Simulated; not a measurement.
Start from `[CH3][Al]([CH3])[OH]` and change one atom or group to get `[CH3][Al]([CH3])[BH][SiH3]`.

PBE0-D4/def2-TZVP geometries, multiplicity 1. Each molecule was computed in one conformer, which needn't be the lowest.

```json
{"property": "LUMO energy (PBE/def2-TZVPP) / eV", "`[CH3][Al]([CH3])[OH]`": "-0.69"}
{"property": "LUMO energy (B3LYP/def2-TZVPP) / eV", "`[CH3][Al]([CH3])[OH]`": "-0.16"}
{"property": "size of the dipole moment (B3LYP/def2-TZVPP) / D", "`[CH3][Al]([CH3])[OH]`": "1.28"}
{"property": "LUMO energy (PBE0/def2-TZVPP) / eV", "`[CH3][Al]([CH3])[OH]`": "0.09"}
{"property": "size of the dipole moment (ωB97M-V/def2-TZVPP) / D", "`[CH3][Al]([CH3])[OH]`": "1.28"}
{"property": "HOMO energy (PBE0/def2-TZVPP) / eV", "`[CH3][Al]([CH3])[OH]`": "-7.63"}
```

(1) What does the change do to each property? (An estimate is asked.)

Results:

(1) Computed: 
```csv
property,`[CH3][Al]([CH3])[BH][SiH3]`,shift
LUMO energy (PBE/def2-TZVPP) / eV,-3.46,-2.77
LUMO energy (B3LYP/def2-TZVPP) / eV,-2.68,-2.52
size of the dipole moment (B3LYP/def2-TZVPP) / D,1.00,-0.28
LUMO energy (PBE0/def2-TZVPP) / eV,-2.53,-2.62
size of the dipole moment (ωB97M-V/def2-TZVPP) / D,1.00,-0.28
HOMO energy (PBE0/def2-TZVPP) / eV,-6.88,0.75
```

With PBE0 the HOMO rises by 0.75 eV and the LUMO falls by 2.62 eV, so the gap narrows by about 3.37 eV. PBE moves the HOMO by 0.58 eV and ωB97M-V by 0.89 eV. Dipoles are sizes alone; their direction can turn.

B3LYP here is the variant with VWN-RPA as its local correlation; programs differ in this.

Positive LUMOs are unbound, so they and the gaps depend on the basis.

Wall-clock times of runs on species here (11 to 15 atoms): PBE0-D4/def2-TZVPP single point (2 runs), 1.6 to 6.5 s each on 2 to 4 threads; wB97M-V/def2-TZVPP single point (2 runs), 5.5 to 25 s each on 2 to 4 threads; B97M-V/def2-TZVPP single point, 21 s on 2 threads; PBE0-D4/def2-TZVP relaxation (2 runs), 48 s to 1.9 min each on 2 to 4 threads; PBE0-D4/def2-TZVP vibrational analysis, 4.7 min on 2 threads. The processor was AMD EPYC 9R45 (where recorded). Some hosts were shared, and the program was a development build.
